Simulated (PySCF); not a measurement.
Trends in electronic spectra. Theory: PySCF, TDDFT B3LYP/def2-SVPD, vertical, gas phase, core orbitals frozen in the response. Geometries: PBE0-D3(BJ)/def2-SVP; one conformer of each isolated species. Triplets are in the Tamm–Dancoff approximation. 'Strongest' means the level of largest summed f among the lowest 10 singlets; it needn't be the same kind of state in each.

Task: Rank by computed lowest singlet excitation energy, highest first.
A. `FC=C1CCC1`
B. `CC(=O)[SiH2]C#C[SiH3]`
C. `O([SiH2]N[SiH2]C#N)C`
D. `O=C1NC(=O)NC(=O)N1`

Result: A (6.25 eV), D (5.85 eV), C (5.68 eV), B (3.52 eV).

| SMILES | S1 (eV) | first f ≥ 0.01 (nm) | f (S1) | HOMO (eV) | strongest (eV) | S1 mainly |
| --- | --- | --- | --- | --- | --- | --- |
| FC=C1CCC1 | 6.25 | 189 | 0.007 | -6.70 | 6.57 | H→L+1 (90%) |
| O=c1[nH]c(=O)[nH]c(=O)[nH]1 | 5.85 | – | 0.000 | -8.34 | 7.17 | H→L/L+1 (≥83%) |
| CO[SiH2]N[SiH2]C#N | 5.68 | 195 | 0.002 | -7.78 | 6.35 | H→L (98%) |
| CC(=O)[SiH2]C#C[SiH3] | 3.52 | 244 | 0.001 | -6.84 | 5.08 | H→L (93%) |

H and L stand for HOMO and LUMO; a dash means that no computed state gives the value. A slash joins orbitals within 0.01 eV of each other, whose weights are summed (≥ marks a lower bound).

Timing: 4 timed runs behind this (TDDFT B3LYP/def2-SVPD; inputs of 12 to 15 atoms) needed 26 s to 3.4 min of wall time each, on one thread of various Arm Neoverse and Intel Xeon processors (where recorded). Some hosts were shared with other jobs.
